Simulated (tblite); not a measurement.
C10H9F.
Structure used (GFN2-xTB), in Å, numbered top down from 1:
```xyz
20
C10H9F angstrom
F     -2.920    2.114    0.735
C     -1.913    1.267    0.421
C     -0.648    1.586    0.671
C      0.412    0.673    0.275
C      1.738    1.091    0.215
C      2.731    0.219   -0.192
C      2.408   -1.082   -0.537
C      1.091   -1.510   -0.467
C      0.087   -0.646   -0.067
C     -1.338   -1.107    0.087
C     -2.331    0.002   -0.255
H     -0.386    2.525    1.132
H      1.985    2.108    0.483
H      3.757    0.554   -0.241
H      3.180   -1.766   -0.855
H      0.844   -2.529   -0.729
H     -1.482   -1.404    1.133
H     -1.524   -1.984   -0.534
H     -3.340   -0.269    0.061
H     -2.356    0.168   -1.339
```

Method: GFN2-xTB as coded in tblite; computed harmonic values from a numerical Hessian at the method's own geometry, unscaled. Against measured fundamentals such values can be off by several per cent, at times by over 20. One conformer, not necessarily the lowest.

Harmonic wavenumbers (cm⁻¹): 93.6, 124.8, 197.2, 286.5, 304.1, 377.4, 385.8, 435.0, 441.3, 493.0, 516.5, 566.0, 620.0, 685.8, 766.5, 780.7, 798.5, 850.2, 870.3, 882.9, 913.9, 927.1, 944.7, 1009.9, 1058.8, 1096.3, 1109.9, 1131.4, 1144.4, 1182.8, 1189.4, 1208.0, 1239.3, 1263.1, 1296.2, 1316.1, 1337.1, 1352.9, 1444.5, 1456.5, 1466.8, 1480.4, 1580.2, 1597.9, 1700.9, 2922.0, 2932.7, 2990.7, 2995.2, 3070.4, 3074.7, 3083.0, 3093.4, 3104.1.

A = 2662, B = 796.9, C = 625.5 MHz; mass 148.069 u (most abundant isotopes); point group C1, symmetry number 1.

Problem. What is the zero-point energy?

Solution. ½Σν̃ = 34595 cm⁻¹ = 413.85 kJ/mol.

Problem. Entropy at 400 K, 1 bar (ideal gas, RRHO, classical rotation)?

Solution. Translation 177.29, rotation 128.65, vibration 127.63: S = 433.6 J/(mol K).

Problem. And Cp and H(400 K) − H(0)?

Solution. Cp = 205.88 J/(mol K), of which vibrations give 172.62 (their classical limit is 54 R = 449.0); H(400 K) − H(0) = 43.67 kJ/mol without the zero-point energy, 30.36 from vibrations.

Problem. Blend soft modes into free rotors: weight 1/[1 + (100 cm⁻¹/ν̃)⁴] for the oscillator and the rest for a rotor with moment μB/(μ + B), μ = h/(8π²ν), B = 10⁻⁴⁴ kg m². What vibrational entropy results?

Solution. 124.56 J/(mol K) in place of 127.63, which changes −T·S at 400 K by +1.23 kJ/mol.

Problem. Which modes carry the vibrational entropy at 400 K?

Solution. 93.6 cm⁻¹: 17.41; 124.8 cm⁻¹: 15.04; 197.2 cm⁻¹: 11.34; 286.5 cm⁻¹: 8.42; 304.1 cm⁻¹: 7.97; 377.4 cm⁻¹: 6.38 J/(mol K); the other 48 give 61.06 together.

Hindered rotation and anharmonicity are outside this model. Other conformers, if any are populated, would add a mixing term that is left out. The structure is chiral; the term R ln 2 for an equal mix with its mirror image is left out.

The GFN2-xTB harmonic vibrations run behind this (20 atoms in its input) took 0.75 s (wall time) on 2 threads of Intel Xeon Platinum 8488C, with a peak memory of 0.18 GiB. The host was shared, so the time is rough.
